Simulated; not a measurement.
The same ligand exchange along the group F, Cl, Br.

Program: an electronic-structure code. Geometries: PBE0-D4/def2-TZVP. ΔE: electronic, gas phase. CCSD(T)/CBS is the MP2 limit (def2-TZVPP, def2-QZVPP) plus CCSD(T) − MP2 in def2-TZVPP, frozen cores. This one scheme is used for every species. DFT in def2-TZVPP. For Br outer-core shells are correlated without core-valence functions, which leaves a few kJ/mol of doubt a bond. Scalar relativity is left out up to krypton. Each species was taken in one conformer, which may not be the lowest.

```csv
reaction,r2SCAN-D4 (kcal/mol),PBE-D4 (kcal/mol)
`FC1([SiH3])O[SiH2]1` + `O[Si]S` → `[SiH3]O[Si]S` + `FC1O[SiH2]1`,-25.9,-22.6
`[SiH3]C1(Cl)O[SiH2]1` + `O[Si]S` → `[SiH3]O[Si]S` + `ClC1O[SiH2]1`,-23.6,-20.5
`[SiH3]C1(Br)O[SiH2]1` + `O[Si]S` → `[SiH3]O[Si]S` + `BrC1O[SiH2]1`,-22.9,-19.8
```

Q: Give the CCSD(T)/CBS values in the same order. (An estimate is asked.)

A: The calculation gave: -26.6, -23.8, -22.8 kcal/mol.

Largest T1 diagnostic: 0.015, for `FC1([SiH3])O[SiH2]1`.

Wall times of runs on species here: CCSD(T)/def2-QZVPP single point (2 runs), 8 s to 9 min each. They ran on 2 threads of AMD EPYC 7R13 (where recorded), plus one NVIDIA H100 GPU for one of the runs. Some shared hosts and GPUs; development build.
